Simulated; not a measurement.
Results of a calculation; reference values are marked as such.
Pr I, configuration [Xe] 4f3 6s2.

Level of theory: scalar-relativistic Kohn-Sham, r2SCAN, spin-unpolarised, spherical densities, finite nucleus; meta-GGA in the generalised Kohn-Sham scheme; Fermi nuclear charge, rms radius 4.8919 fm (a radial shooting solver on a logarithmic mesh with Libxc functionals).

Energy parts (hartree):
total: -9237.9077
kinetic: 9811.0156
electron-nucleus: -22410.1956
Hartree: 3577.5222
exchange-correlation: -216.2498

Orbitals (lengths in bohr, moments of r in powers of bohr):
orbital  occ.  eigenvalue (hartree)      <r^2>   <1/r>
1s          2             -1539.089  0.0007899   64.68
2s          2             -248.3324    0.01253   14.94
2p          6             -222.0820    0.01001   14.11
3s          2             -53.85579    0.08445   5.447
3p          6             -45.49432    0.08457   5.146
3d         10             -33.76453    0.07215   4.874
4s          2             -10.82906     0.4374   2.261
4p          6              -8.08232     0.4944   2.085
4d         10              -4.14074     0.6146   1.818
5s          2              -1.48177      2.578  0.8701
5p          6              -0.82017      3.535  0.7382
6s          2              -0.12950      23.70  0.2708
4f          3              -0.03358      2.155   1.176

The highest occupied level is 4f at -0.914 eV. The electron density at the nucleus is 4.334e+05 e/bohr^3 (large components only).

Run on one thread of a shared host, so times are rough (Arm Neoverse N1): 0.27 s of CPU time, 0.27 s wall, 21 iterations on 2440 mesh points.
